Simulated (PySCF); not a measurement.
Members of one series of related molecules.

All values: wB97X-D/def2-SVPD (PySCF) at PBE0-D3(BJ)/def2-SVP geometries, gas phase, one conformer each. Core orbitals are frozen in the response; Δα² is half the sum of the squared differences of the principal polarisabilities.

Question: Rank by HOMO energy, lowest first.
A. `B1CCC[C@@H]1N1C=CC=C1`
B. `COC[C@H]1BCCC1`
C. `CC(C)O[C@H]1BCCC1`
D. `B1CCC[C@H]1c1ccccc1`
E. `C=C[C@@H]1BCCC1`
F. `B1CCC[C@@H]1C1CCC1`

Answer: F (-9.56 eV), B (-9.33 eV), C (-9.11 eV), E (-8.83 eV), D (-8.52 eV), A (-7.88 eV).

Question: Rank by HOMO–LUMO gap, highest first.
A. `COC[C@H]1BCCC1`
B. `B[C@@H]1BCCC1`
C. `B1CCC[C@H]1c1ccccc1`
D. `B1CCC[C@@H]1C1=CC=CS1`
E. `CC(C)O[C@H]1BCCC1`
F. `CS[C@@H]1BCCC1`

Answer: B (10.86 eV), A (10.66 eV), E (10.27 eV), C (9.49 eV), D (9.28 eV), F (9.03 eV).

Question: Rank by polarisability anisotropy Δα, lowest first.
A. `[BH2:1][C@@H:2]1[BH:3][CH2:4][CH2:5][CH2:6]1` with H–B1–C2–B3 -74° and 101°, B1–C2–B3–C4 -140°, C2–B3–C4–C5 -15°, B3–C4–C5–C6 31°, C4–C5–C6–C2 -36°
B. `[BH:1]1[CH2:2][CH2:3][CH2:4][C@@H:5]1[n:6]1[cH:7][cH:8][cH:9][cH:10]1` with C4–C5–N6–C7 -85°, C5–B1–C2–C3 12°, B1–C2–C3–C4 -30°, C2–C3–C4–C5 38°, C3–C4–C5–N6 88°
C. `[CH3:1][CH:2]([CH3:3])[O:4][C@H:5]1[BH:6][CH2:7][CH2:8][CH2:9]1` with C1–C2–O4–C5 157°, C2–O4–C5–B6 161°, O4–C5–B6–C7 148°, C5–B6–C7–C8 8°, B6–C7–C8–C9 -29°, C7–C8–C9–C5 40°
D. `[CH3:1][C@@H:2]1[BH:3][CH2:4][CH2:5][CH2:6]1` with C1–C2–B3–C4 -147°, C2–B3–C4–C5 -10°, B3–C4–C5–C6 29°, C4–C5–C6–C2 -38°
E. `[BH:1]1[CH2:2][CH2:3][CH2:4][C@@H:5]1[CH:6]1[CH2:7][CH2:8][CH2:9]1` with C4–C5–C6–C7 173°, C5–B1–C2–C3 -11°, B1–C2–C3–C4 30°, C2–C3–C4–C5 -38°, C3–C4–C5–C6 167°
F. `[CH2:1]=[CH:2][C@@H:3]1[BH:4][CH2:5][CH2:6][CH2:7]1` with C1–C2–C3–B4 -107°, C2–C3–B4–C5 -146°, C3–B4–C5–C6 -10°, B4–C5–C6–C7 29°, C5–C6–C7–C3 -39°

Answer: D (2.31 Å³), A (2.76 Å³), C (3.78 Å³), E (4.39 Å³), F (4.79 Å³), B (5.54 Å³).

All values together:

```csv
SMILES,formula,μ (D),HOMO (eV),LUMO (eV),α (Å³),Δα (Å³),electrons,α per electron (Å³),ΔSCF removal energy (eV)
B1CCC[C@H]1c1ccccc1,C10H13B,0.78,-8.52,0.97,18.70,8.67,78,0.240,–
COC[C@H]1BCCC1,C6H13BO,1.06,-9.33,1.33,13.10,2.69,62,0.211,9.58
C=C[C@@H]1BCCC1,C6H11B,0.85,-8.83,1.04,12.54,4.79,52,0.241,9.01
B1CCC[C@@H]1n1cccc1,C8H12BN,2.39,-7.88,0.60,16.12,5.54,72,0.224,7.96
B1CCC[C@@H]1c1cccs1,C8H11BS,0.86,-8.32,0.96,17.79,8.12,80,0.222,8.33
C[C@@H]1BCCC1,C5H11B,0.38,-9.82,1.25,10.63,2.31,46,0.231,10.04
CS[C@@H]1BCCC1,C5H11BS,2.05,-8.10,0.92,13.67,4.58,62,0.220,8.41
B1CCC[C@@H]1C1CCC1,C8H15B,0.38,-9.56,1.21,15.27,4.39,68,0.225,9.61
CC(C)O[C@H]1BCCC1,C7H15BO,1.50,-9.11,1.16,14.88,3.78,70,0.213,9.18
B[C@@H]1BCCC1,C4H10B2,1.28,-10.26,0.59,10.90,2.76,44,0.248,10.43
[SiH3]O[C@H]1BCCC1,C4H11BOSi,1.52,-9.62,0.97,13.18,3.54,62,0.213,9.73
```

Conformers: `[BH:1]1[CH2:2][CH2:3][CH2:4][C@H:5]1[c:6]1[cH:7][cH:8][cH:9][cH:10][cH:11]1` with C4–C5–C6–C7 -114°, C5–B1–C2–C3 11°, B1–C2–C3–C4 -30°, C2–C3–C4–C5 39°, C3–C4–C5–C6 -165°; `[CH3:1][O:2][CH2:3][C@H:4]1[BH:5][CH2:6][CH2:7][CH2:8]1` with C1–O2–C3–C4 -179°, O2–C3–C4–B5 -53°, C3–C4–B5–C6 137°, C4–B5–C6–C7 12°, B5–C6–C7–C8 -31°, C6–C7–C8–C4 38°; `[CH2:1]=[CH:2][C@@H:3]1[BH:4][CH2:5][CH2:6][CH2:7]1` with C1–C2–C3–B4 -107°, C2–C3–B4–C5 -146°, C3–B4–C5–C6 -10°, B4–C5–C6–C7 29°, C5–C6–C7–C3 -39°; `[BH:1]1[CH2:2][CH2:3][CH2:4][C@@H:5]1[n:6]1[cH:7][cH:8][cH:9][cH:10]1` with C4–C5–N6–C7 -85°, C5–B1–C2–C3 12°, B1–C2–C3–C4 -30°, C2–C3–C4–C5 38°, C3–C4–C5–N6 88°; `[BH:1]1[CH2:2][CH2:3][CH2:4][C@@H:5]1[c:6]1[cH:7][cH:8][cH:9][s:10]1` with C4–C5–C6–C7 -125°, C5–B1–C2–C3 -10°, B1–C2–C3–C4 29°, C2–C3–C4–C5 -38°, C3–C4–C5–C6 168°; `[CH3:1][C@@H:2]1[BH:3][CH2:4][CH2:5][CH2:6]1` with C1–C2–B3–C4 -147°, C2–B3–C4–C5 -10°, B3–C4–C5–C6 29°, C4–C5–C6–C2 -38°; `[CH3:1][S:2][C@@H:3]1[BH:4][CH2:5][CH2:6][CH2:7]1` with C1–S2–C3–B4 -172°, S2–C3–B4–C5 -145°, C3–B4–C5–C6 -10°, B4–C5–C6–C7 30°, C5–C6–C7–C3 -39°; `[BH:1]1[CH2:2][CH2:3][CH2:4][C@@H:5]1[CH:6]1[CH2:7][CH2:8][CH2:9]1` with C4–C5–C6–C7 173°, C5–B1–C2–C3 -11°, B1–C2–C3–C4 30°, C2–C3–C4–C5 -38°, C3–C4–C5–C6 167°; `[CH3:1][CH:2]([CH3:3])[O:4][C@H:5]1[BH:6][CH2:7][CH2:8][CH2:9]1` with C1–C2–O4–C5 157°, C2–O4–C5–B6 161°, O4–C5–B6–C7 148°, C5–B6–C7–C8 8°, B6–C7–C8–C9 -29°, C7–C8–C9–C5 40°; `[BH2:1][C@@H:2]1[BH:3][CH2:4][CH2:5][CH2:6]1` with H–B1–C2–B3 -74° and 101°, B1–C2–B3–C4 -140°, C2–B3–C4–C5 -15°, B3–C4–C5–C6 31°, C4–C5–C6–C2 -36°; `[SiH3:1][O:2][C@H:3]1[BH:4][CH2:5][CH2:6][CH2:7]1` with Si1–O2–C3–B4 166°, O2–C3–B4–C5 149°, C3–B4–C5–C6 7°, B4–C5–C6–C7 -29°, C5–C6–C7–C3 40°.

A dash marks a removal energy that wasn't run or isn't settled.

Q: By how much does the ΔSCF value exceed −ε(HOMO) over the species that have both?

A: By 0.01 to 0.31 eV, 0.14 eV on average, over 10 species.

Cost: 11 timed runs behind this (TDDFT wB97X-D/def2-SVPD; inputs of 16 to 24 atoms) took 96 s to 14 min of wall time each (median 4.5 min), on one thread of various Arm Neoverse processors. The hosts were shared with other jobs.
